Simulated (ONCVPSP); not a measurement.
Transferability test, ONCV potential for silicon

ONCVPSP 4.0.1 input, shortened (lines: element, Z, core and valence counts, functional; n l f; lmax; l rc ep ncon nbas qcut; lloc lpopt rc5 dvloc0; l nproj debl; icmod fcfact rcfact), PBE, scalar-relativistic:

```
  Si 14.00    3    2        4      upf
    1    0    2.00
    2    0    2.00
    2    1    6.00
    3    0    2.00
    3    1    2.00
    2
    0    1.40    0.00    4    9    4.20
    1    2.05    0.00    3    8    3.80
    2    2.10    0.04    4    7    4.40
    0    5    1.40    0.00
    0    0    3.10
    1    1    3.10
    2    2    3.00
    3    3.25    1.70
```

Energies are relative to the spin-unpolarised reference configuration 3s2 3p2; without spin polarisation the order of configurations can differ from experiment.

| valence configuration | charge | ΔE all-electron (eV) | error AE − PS (meV) |
| --- | --- | --- | --- |
| 3s2 3p1 | +1 | 7.740 | +0.4 |
| 3s2 3p0 | +2 | 23.733 | -26 |
| 3s1 3p0 | +3 | 57.704 | -183 |
| 3s1 3p2 | +1 | 15.171 | -4.9 |

Levels in the configuration 3s1 3p0:

```json
{"level": "3s", "all-electron (eV)": "-39.488", "pseudo (eV)": "-39.758"}
```

The ONCVPSP run behind this needed 2.1 s of wall time on one thread (processor not recorded).
